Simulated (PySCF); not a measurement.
Al(H)(OH)2(SH2) (AlH₅O₂S), SMILES S.[OH][AlH][OH] (of its parts, which are bonded in the computed structure), neutral, multiplicity 1.

The structure is a stationary point at PBE0-D3(BJ)/def2-SVP. Other conformers were not sampled.

The numbers are results of C-PCM-PBE0/def2-SVP in PySCF, not measurements.

The values are the electrostatic part of the solvation free energy, E(continuum) − E(gas) at the gas-phase geometry, in a cavity of scaled van der Waals radii (PySCF's table); cavitation and dispersion terms are not included. A continuum can't describe solvent molecules that bind to the metal. In vacuum the orbital gap is 7.94 eV. The dipole moment in vacuum is 1.53 D.

```tsv
solvent	ε	ΔG(elec) (kcal/mol)	dipole (D)	gap (eV)
water	78.36	-10.0	1.83	8.57
cyclohexanone	15.62	?	?	?
diethylether	4.24	-7.6	1.75	8.43
```

Problem. What belongs in the gaps? (Estimate from the structure and the level; the computed values follow.)

Solution. 
- cyclohexanone, ΔG(elec) (kcal/mol): -9.5
- cyclohexanone, dipole (D): 1.81
- cyclohexanone, gap (eV): 8.54
